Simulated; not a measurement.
C2H8N2Si can be A, `C[SiH2]C(=N)N`, or B, `NC1NC[SiH2]1`.

Calculated with an electronic-structure code (gas phase, PBE0-D4/def2-TZVP geometries, no zero-point term in ΔE). CCSD(T)/CBS adds triple-zeta CCSD(T) − MP2 to the extrapolated MP2 energy (def2 sets, frozen cores). Functionals use def2-TZVPP. B3LYP here is the variant with VWN-RPA as its local correlation; programs differ in this. Each species was taken in one conformer, which may not be the lowest. Close contacts that the SMILES don't draw, and that count in the energies: Si···N 2.37 Å in `NC1NC[SiH2]1`.

A:

```xyz
13

C    -1.727   -0.827    0.842
Si   -0.840    0.013   -0.559
C     0.931    0.454   -0.027
N     1.066    0.756    1.207
N     1.902    0.496   -0.989
H    -2.784   -0.978    0.610
H    -1.274   -1.796    1.059
H    -1.641   -0.206    1.735
H    -1.520    1.271   -0.972
H    -0.753   -0.858   -1.770
H     2.027    1.022    1.441
H     1.751    0.022   -1.862
H     2.864    0.630   -0.716
```

B:

Z-matrix (Å, degrees):
```
C
N 1 1.515
N 1 1.422 2 117.9
Si 1 1.897 2 87.4 3 -125.1
H 1 1.095 2 106.9 3 122.3
C 2 1.492 1 101.6 3 146.4
H 2 1.015 1 107.4 3 32.1
H 3 1.011 1 113.0 2 -62.6
H 3 1.012 1 112.6 2 61.8
H 4 1.494 1 109.0 2 90.2
H 4 1.495 1 124.5 2 -139.4
H 6 1.090 2 113.3 1 -143.0
H 6 1.093 2 110.5 1 95.5
```

Problem. Which is lower in electronic energy at CCSD(T)/CBS, and by how much? (Best estimate.)

Solution. The program gave: A, by 123.8 kJ/mol.

Problem. Give E(B) − E(A) in kJ/mol with PBE-D4, r2SCAN-D4, HF/def2-TZVPP, B2PLYP, B3LYP-D4, MP2/def2-TZVPP, ωB97M-V. (Estimate.)

Solution. Computed: PBE-D4 125.7, r2SCAN-D4 135.5, HF/def2-TZVPP 150.2, B2PLYP 138.1, B3LYP-D4 140.9, MP2/def2-TZVPP 124.1, ωB97M-V 125.6. None reverses the order clearly.

Largest T1 diagnostic: 0.013.

In def2-TZVPP, CCSD(T) changes the Hartree–Fock value by −23.8 kJ/mol (the triples alone add +0.2 kJ/mol) and MP2 changes it by −26.1 kJ/mol. From PBE to PBE0 (25 % exact exchange), in def2-TZVPP and without D4, E(B) − E(A) moves by −6.7 kJ/mol.

Wall times of runs on species here (13 atoms): PBE-D4/def2-TZVPP single point (2 runs), 2.8 to 3.4 s each; r2SCAN-D4/def2-TZVPP single point (2 runs), 5 to 6.5 s each; B3LYP-D4/def2-TZVPP single point (2 runs), 5.5 to 7.5 s each; wB97M-V/def2-TZVPP single point (2 runs), 13 to 16 s each; PBE0-D4/def2-TZVP relaxation (2 runs), 43 to 44 s each; CCSD(T)/def2-TZVPP single point (2 runs), 3.7 to 4.6 min each. They ran on 4 threads of Arm Neoverse V1 (where recorded). Some hosts were shared with other jobs. The program was a development build.
